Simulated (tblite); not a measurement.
C4H8NSi (doublet state).
Z-matrix (Å and degrees, GFN2-xTB geometry), rows numbered from 1:
```
N 
Si  1  1.7303
C   2  1.8523  1  111.89
C   3  1.4791  2  111.78  1  -127.41
C   4  1.5009  3  109.29  2     4.36
C   5  1.3275  4  117.98  3    -2.57
H   1  1.0078  2  118.90  3    49.14
H   1  1.0066  2  118.45  3  -173.17
H   2  1.4687  1  104.04  3   128.69
H   3  1.0766  2  129.50  1    57.90
H   4  1.1001  3  110.87  2  -117.05
H   4  1.0996  3  111.17  2   126.45
H   5  1.0830  4  117.54  3   177.46
H   6  1.0792  2  127.14  1   -62.95
```

Computed with GFN2-xTB (tblite): harmonic, unscaled wavenumbers at the GFN2-xTB geometry, gas phase. The method is semi-empirical: single wavenumbers can be off by several per cent or more. Modes of hydrogen on silicon can be 10 to 20 % off. One conformer, not necessarily the lowest. Open shells enter through the occupations alone, without spin polarisation, and single modes of such species can be off by tens of per cent.

Harmonic wavenumbers (cm⁻¹): 114.8, 152.2, 196.4, 230.8, 344.9, 434.0, 458.7, 508.2, 559.3, 642.5, 667.0, 696.7, 755.1, 797.4, 838.5, 869.6, 907.0, 921.5, 949.5, 1065.0, 1078.6, 1114.0, 1234.3, 1290.1, 1315.3, 1419.6, 1523.9, 1648.7, 2188.4, 2833.9, 2882.7, 3031.0, 3075.8, 3097.9, 3470.1, 3508.3.

A = 5659, B = 2335, C = 1880 MHz; mass 98.043 u (most abundant isotopes); point group C1, symmetry number 1; spin multiplicity 2.

Problem. What is the zero-point energy?

Solution. ½Σν̃ = 23411 cm⁻¹ = 66.94 kcal/mol.

Problem. What is S at 298.15 K and 1 bar for an ideal gas of classical rigid rotors and harmonic oscillators?

Solution. Translation 39.69, rotation 26.96, vibration 16.37, spin (R ln 2) 1.38: S = 84.4 cal/(mol K).

Problem. And Cp and H(298.15 K) − H(0)?

Solution. Cp = 30.26 cal/(mol K), of which vibrations give 22.31 (their classical limit is 36 R = 71.5); H(298.15 K) − H(0) = 5.31 kcal/mol without the zero-point energy, 2.94 from vibrations.

Problem. Which modes carry the vibrational entropy at 298.15 K?

Solution. 114.8 cm⁻¹: 3.19; 152.2 cm⁻¹: 2.64; 196.4 cm⁻¹: 2.17; 230.8 cm⁻¹: 1.87; 344.9 cm⁻¹: 1.19; 434.0 cm⁻¹: 0.85 cal/(mol K); the other 30 give 4.47 together.

Problem. What must be added to the electronic energy to get the Gibbs energy at 298.15 K and 1 bar?

Solution. ZPE + [H(298.15 K) − H(0)] − T·S = 66.94 + 5.31 − 25.16 = 47.09 kcal/mol.

Hindered rotation and anharmonicity are outside this model. Other conformers, if any are populated, would add a mixing term that is left out. The structure is chiral; the term R ln 2 for an equal mix with its mirror image is left out.

Time: 0.23 s. Hardware: one thread of an AMD EPYC 9R45, no GPU, shared host with 96 logical CPUs at a one-minute load of 43. The figure is for the frequency step alone.
